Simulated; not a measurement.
Reactions of CH7BOSi, SMILES `OBC[SiH3]`.

Program: an electronic-structure code. Geometries: PBE0-D4/def2-TZVP. ΔE: electronic, gas phase. CCSD(T)/CBS adds triple-zeta CCSD(T) − MP2 to the extrapolated MP2 energy (def2 sets, frozen cores). This one scheme is used for every species. DFT in def2-TZVPP. B3LYP here is the variant with VWN-RPA as its local correlation; programs differ in this. Open shells (•) are unrestricted, without spin–orbit coupling. Elements past krypton have def2 core potentials. For As, I, Sn outer-core shells are correlated without core-valence functions, which leaves a few kJ/mol of doubt a bond. Scalar relativity is left out up to krypton. Each species was taken in one conformer, which may not be the lowest.

```tsv
reaction	B3LYP-D4 (kJ/mol)	CCSD/CBS(def2) (kJ/mol)
`OBC[SiH3]` + `OBCF` → `OB([SiH3])CF` + `CBO`	22	27
`OBC[SiH3]` + `C=N[SiH2]N` → `C=N[SiH2]N[SiH3]` + `CBO`	-50	-49
`OBC[SiH3]` + `[SiH3]C(Cl)I` → `[SiH3]C([SiH3])I` + `OBCCl`	-19	-22
`OBC[SiH3]` + H₂S → `[SiH3]CBS` + H₂O	50	47
`OBC[SiH3]` + `[AsH3]` → `[SiH3]CB[AsH2]` + H₂O	123	114
`OBC[SiH3]` → `[BH]O`• + `[CH2][SiH3]`•	436	447
`OBC[SiH3]` + `C[O][SnH3]` → `OB[O][SnH3]` + `CC[SiH3]`	-180	-185
`OBC[SiH3]` + H–F → `FBC[SiH3]` + H₂O	-8	-7
`OBC[SiH3]` + H₂ → `BC[SiH3]` + H₂O	126	116
```

(1) Give the CCSD(T)/CBS values in the same order. (An estimate is asked.)

Largest T1 diagnostic: 0.016, for `[BH]O`•.

Answers

(1) Computed: 26, -48, -22, 44, 112, 456, -184, -5, 120 kJ/mol.

Wall times of runs on species here (2 to 13 atoms): PBE0-D4/def2-TZVPP single point (23 runs), 0.05 to 4.9 s each; B3LYP-D4/def2-TZVPP single point (23 runs), 0.1 to 8 s each; CCSD(T)/def2-TZVPP single point (23 runs), 0.1 s to 7.6 min each; PBE0-D4/def2-TZVP vibrational analysis (20 runs), 0.15 s to 3.9 min each. They ran on 2 to 4 threads of various Arm Neoverse and Intel Xeon processors (where recorded). Some hosts were shared with other jobs. The program was a development build.
